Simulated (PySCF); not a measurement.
## Computed vibrations of [Tl(OCH3)2]−

[Tl(OCH3)2]− (singlet). PySCF 2.14.0, RKS PBE, Tl def2-SVP with ECP60, O def2-SVP, C def2-SVP, H def2-SVP; non-relativistic Hamiltonian with scalar-relativistic core potentials where named; density fitting; no spin-orbit coupling. Central differences of gradients.

```xyz
11

Tl    0.0000    0.0001   -0.4915
O     1.8028    0.1481    0.9203
C     1.9159    0.0873    2.2788
H     2.9035   -0.3592    2.6257
H     1.8793    1.0943    2.8060
H     1.1327   -0.5261    2.8164
O    -1.8028   -0.1485    0.9202
C    -1.9159   -0.0884    2.2787
H    -2.9035    0.3580    2.6259
H    -1.8793   -1.0956    2.8055
H    -1.1327    0.5248    2.8167
```

Run from Python with OMP_NUM_THREADS=2. Where DIIS fails, smearing, a level shift and second-order steps follow.
It took 2.8 min on 2 threads of AMD EPYC 9B14 (Zen 4) (shared host).

Problem. What are the harmonic wavenumbers and infrared intensities?

Solution. Modes are labelled in C2; negative numbers are unstable modes, those under 60 cm⁻¹ near the noise; a finer grid moves soft modes by up to 10 cm⁻¹.
```csv
cm⁻¹,km/mol,symmetry
-33,–,b
48,0.0,a
62,0.3,a
95,14.0,b
113,2.0,a
114,2.1,b
186,15.1,a
302,113.5,b
322,49.1,a
1130,175.1,b
1139,1.0,b
1142,19.0,a
1146,37.4,a
1151,5.5,b
1163,491.6,a
1390,13.9,b
1395,2.7,a
1401,21.7,b
1402,0.0,a
1426,97.9,b
1444,354.3,a
2673,778.4,b
2673,9.1,a
2682,369.6,b
2688,647.5,a
2749,158.9,b
2766,319.8,a
```

Problem. Is this a minimum?

Solution. Probably not: 1 unstable, though so soft as to be near the noise; the lowest moves the atoms so:
```
Tl   0.00  0.00  0.00
O    0.01  0.01 -0.01
C   -0.01  0.00 -0.01
H    0.16  0.37  0.00
H   -0.42 -0.04  0.05
H    0.22 -0.34 -0.05
O    0.01  0.01  0.01
C   -0.01  0.00  0.01
H    0.16  0.37  0.00
H   -0.42 -0.04 -0.05
H    0.22 -0.34  0.05
```
